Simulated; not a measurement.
Reactions of `[CH3][AlH][SnH2][OH]`.

Program: an electronic-structure code. Geometries: PBE0-D4/def2-TZVP. ΔE: electronic, gas phase. CCSD(T)/CBS is the MP2 limit (def2-TZVPP, def2-QZVPP) plus CCSD(T) − MP2 in def2-TZVPP, frozen cores. This one scheme is used for every species. DFT in def2-TZVPP. Triplets are unrestricted, without spin–orbit coupling. def2 core potentials past Kr. For Se, Sn outer-core shells are correlated without core-valence functions, which leaves a few kJ/mol of doubt a bond. Scalar relativity is left out up to krypton. Each species was taken in one conformer, which may not be the lowest.

```csv
reaction,CCSD(T)/CBS(def2) (eV)
`[CH3][AlH][SnH2][OH]` + `O[SiH2]O` → `[CH3][AlH][O][SiH2]O` + `[OH][SnH3]`,-1.21
`[CH3][AlH][SnH2][OH]` + `C1O[SiH2][SiH2]1` → `C[SiH]1CO[SiH2]1` + `[OH][SnH2][AlH2]`,?
`[CH3][AlH][SnH2][OH]` + `NC[SiH3]` → `[CH3][AlH][NH]C[SiH3]` + `[OH][SnH3]`,-0.52
`[CH3][AlH][SnH2][OH]` → `[CH2]` (triplet) + `[OH][SnH2][AlH2]`,5.05
`[CH3][AlH][SnH2][OH]` + H₂ → `[OH][SnH2][AlH2]` + CH₄,-0.17
`[CH3][AlH][SnH2][OH]` + SiH₄ → `[CH3][AlH][SnH2][SiH3]` + H₂O,?
`[CH3][AlH][SnH2][OH]` + H₂ → `[OH][SnH3]` + `[CH3][AlH2]`,?
`[CH3][AlH][SnH2][OH]` + `OB(O)O[SiH3]` → `C[SiH2]OB(O)O` + `[OH][SnH2][AlH2]`,0.01
`[CH3][AlH][SnH2][OH]` + H₂Se → `[OH][SnH2][SeH]` + `[CH3][AlH2]`,-0.41
`[CH3][AlH][SnH2][OH]` + CH₃NH₂ → `C[NH][SnH2][OH]` + `[CH3][AlH2]`,0.46
```

Question: Fill in the missing values. (An estimate is asked.)

Answer: the program gave: `[CH3][AlH][SnH2][OH]` + `C1O[SiH2][SiH2]1` → `C[SiH]1CO[SiH2]1` + `[OH][SnH2][AlH2]`: +0.10 eV; `[CH3][AlH][SnH2][OH]` + SiH₄ → `[CH3][AlH][SnH2][SiH3]` + H₂O: -0.19 eV; `[CH3][AlH][SnH2][OH]` + H₂ → `[OH][SnH3]` + `[CH3][AlH2]`: +0.36 eV.

Largest T1 diagnostic: 0.014, for `[OH][SnH2][AlH2]`.

Wall times of runs on species here (2 to 15 atoms): PBE0-D4/def2-TZVPP single point (22 runs), 0.05 to 7 s each on 2 to 4 threads, plus one NVIDIA H100 GPU for one of the runs; PBE0-D4/def2-TZVP vibrational analysis (17 runs), 0.15 s to 3.1 min each on 2 to 4 threads. They ran on various AMD EPYC, Arm Neoverse and Intel Xeon processors (where recorded). Some hosts and some GPUs were shared, and the program was a development build.
